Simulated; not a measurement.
Reactions of AlH7OSi2, SMILES `[AlH2][SiH2]O[SiH3]`.

Isolated molecules relaxed with PBE0-D4/def2-TZVP; ΔE leaves out vibrations. CCSD(T)/CBS is the MP2 limit (def2-TZVPP, def2-QZVPP) plus CCSD(T) − MP2 in def2-TZVPP, frozen cores. This one scheme is used for every species. Functionals use def2-TZVPP. Elements past krypton have def2 core potentials. For Br, Se, Sn outer-core shells are correlated without core-valence functions, which leaves a few kJ/mol of doubt a bond. Scalar relativity is left out up to krypton. Each species was taken in one conformer, which may not be the lowest.

```
                                                                            reaction  CCSD(T)/CBS(def2) (kJ/mol)
                             `[AlH2][SiH2]O[SiH3]` + PH₃ → `[AlH2][SiH2]P` + silanol                           ?
               `[AlH2][SiH2]O[SiH3]` + `[SH][SnH3]` → `[AlH2][S][SnH3]` + disiloxane                           ?
             `[AlH2][SiH2]O[SiH3]` + `C=C(N)Br` → `C=C(Br)N[SiH3]` + `O[SiH2][AlH2]`                          52
`[AlH2][SiH2]O[SiH3]` + `C[CH2][AlH][OH]` → `C[CH2][AlH][O][SiH3]` + `O[SiH2][AlH2]`                          -7
                 `[AlH2][SiH2]O[SiH3]` + `CB(C)O` → `CB(C)O[SiH3]` + `O[SiH2][AlH2]`                          21
              `[AlH2][SiH2]O[SiH3]` + `FB[SiH3]` → `F[B]([AlH2])[SiH3]` + disiloxane                          30
           `[AlH2][SiH2]O[SiH3]` + `NC(O)(F)F` → `NC(F)(F)O[SiH3]` + `O[SiH2][AlH2]`                          19
                           `[AlH2][SiH2]O[SiH3]` + H₂Se → `[AlH2][SeH]` + disiloxane                        -141
                    `[AlH2][SiH2]O[SiH3]` + `[ZnH2]` → `[AlH2][SiH2][ZnH]` + silanol                           ?
                         `[AlH2][SiH2]O[SiH3]` + `BOB` → `BOB[SiH2][AlH2]` + silanol                         101
```

Fill in the missing values. (Best estimate.)

Computed: `[AlH2][SiH2]O[SiH3]` + PH₃ → `[AlH2][SiH2]P` + silanol: +68.7 kJ/mol; `[AlH2][SiH2]O[SiH3]` + `[SH][SnH3]` → `[AlH2][S][SnH3]` + disiloxane: -143.7 kJ/mol; `[AlH2][SiH2]O[SiH3]` + `[ZnH2]` → `[AlH2][SiH2][ZnH]` + silanol: +48.1 kJ/mol.

Largest T1 diagnostic: 0.017, for `BOB[SiH2][AlH2]`.

Wall times of runs on species here (3 to 14 atoms): PBE0-D4/def2-TZVPP single point (24 runs), 0.56 to 6 s each; CCSD(T)/def2-QZVPP single point (3 runs), 7.5 to 71 s each; PBE0-D4/def2-TZVP relaxation (24 runs), 2.5 s to 5 min each; MP2/def2-QZVPP single point (19 runs), 4.3 to 50 s each; CCSD(T)/def2-TZVPP single point (22 runs), 1 s to 8.8 min each; PBE0-D4/def2-TZVP vibrational analysis (21 runs), 4.5 s to 5.7 min each. They ran on 2 to 4 threads of various AMD EPYC, Arm Neoverse and Intel Xeon processors (where recorded). Some hosts were shared, and the program was a development build.
